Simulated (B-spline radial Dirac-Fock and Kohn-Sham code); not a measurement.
# Relativistic shifts of the levels of Lr⁹⁹⁺

System: the Lr⁹⁹⁺ ion, configuration [He] 2s2.

Both columns are ΔSCF binding energies of the configuration average from a radial B-spline solver: non-relativistic Hartree-Fock with a point nucleus, and Dirac-Fock with a finite nucleus and the Coulomb interaction alone, averaged over the two j levels with weights 2j+1.

| shell | Hartree-Fock (eV) | Dirac-Fock (eV) | shift (eV) | shift (%) |
| --- | --- | --- | --- | --- |
| 1s | 141492.0 | 169476.2 | +27984.19 | +19.78 |
| 2s | 34561.5 | 43300.8 | +8739.27 | +25.29 |

Relativity binds 1s, 2s more strongly, among those listed most of all 2s in relative terms.

Values without a named source are computed, but for edge energies of neutral atoms, which are taken from tables.
